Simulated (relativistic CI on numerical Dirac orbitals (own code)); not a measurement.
# Sensitivity of the levels of Fl LXXI to α and to the nuclear radius

Computed by Dirac-Coulomb-Breit CI, KLI orbitals optimised for each configuration, derivatives by finite differences, unscaled Slater integrals, QED left out (own radial code, finite nucleus).

Configuration list (outside the closed core [Ar] 3d10): 4s2.4p6.4d8, 4s2.4p6.4d7.4f, 4s2.4p5.4d9, 4s2.4p4.4d10, 4s2.4p5.4d8.4f, 4s.4p6.4d9, 4s.4p6.4d8.4f, 4p6.4d10. Levels of other configurations are missing.

With x = (α/α₀)² − 1 an excitation energy changes as ω = ω₀ + qx; K = 2q/ω₀ is the relative enhancement. Terms are leading LS components, so labels can repeat. The field-shift factor is F = δν/δ⟨r²⟩ for the transition from the lowest level.

Lowest level 4s2.4p6.4d8 3F_4.

| Level | ω₀ (cm⁻¹) | q (cm⁻¹) | F (GHz/fm²) |
| --- | --- | --- | --- |
| 4s2.4p6.4d8 1D_2 | 52520 | 2796 | -2.91 |
| 4s2.4p6.4d8 1S_0 | 181660 | 9852 | 8.12 |
| 4s2.4p6.4d8 3F_3 | 1327205 | 1.415e+06 | 463 |
| 4s2.4p6.4d8 3P_2 | 1385102 | 1.417e+06 | 464 |
| 4s2.4p6.4d8 3P_1 | 1412423 | 1.42e+06 | 470 |
| 4s2.4p6.4d8 1G_4 | 1413312 | 1.411e+06 | 469 |
| 4s2.4p6.4d8 3F_2 | 2699739 | 2.833e+06 | 923 |
| 4s2.4p6.4d8 3P_0 | 2844331 | 2.836e+06 | 940 |
| 4s2.4p6.4d7.4f 3G°_4 | 3100464 | 22030 | 657 |
| 4s2.4p6.4d7.4f 3H°_5 | 3127748 | 26900 | 661 |
| 4s2.4p6.4d7.4f 3F°_3 | 3140658 | 30840 | 662 |
| 4s2.4p6.4d7.4f 3P°_2 | 3142385 | 25370 | 659 |
| 4s2.4p6.4d7.4f 3H°_6 | 3155805 | 15940 | 659 |
| 4s2.4p6.4d7.4f 3F°_2 | 3157942 | 28400 | 656 |
| 4s2.4p6.4d7.4f 3I°_7 | 3158773 | 8886 | 661 |
| 4s2.4p6.4d7.4f 3D°_1 | 3183667 | 30790 | 647 |
| 4s2.4p6.4d7.4f 3G°_4 | 3197934 | 24620 | 654 |
| 4s2.4p6.4d7.4f 3G°_3 | 3220203 | 27770 | 664 |
| 4s2.4p6.4d7.4f 3P°_0 | 3251173 | 30350 | 665 |
| 4s2.4p6.4d7.4f 3F°_3 | 3293980 | 31770 | 669 |
| 4s2.4p6.4d7.4f 3H°_5 | 3298887 | 23760 | 670 |
| 4s2.4p6.4d7.4f 3P°_1 | 3317656 | 38220 | 663 |
| 4s2.4p6.4d7.4f 3G°_4 | 3328939 | 31130 | 670 |

At this charge energies of transitions that change n are usually good to better than 1 %, and those within a shell (Δn = 0) to a few per cent.

Problem. Which transition from the lowest level has the largest |K|?

Solution. 4s2.4p6.4d8 3F_3 at 1327205 cm⁻¹, K = 2.13.
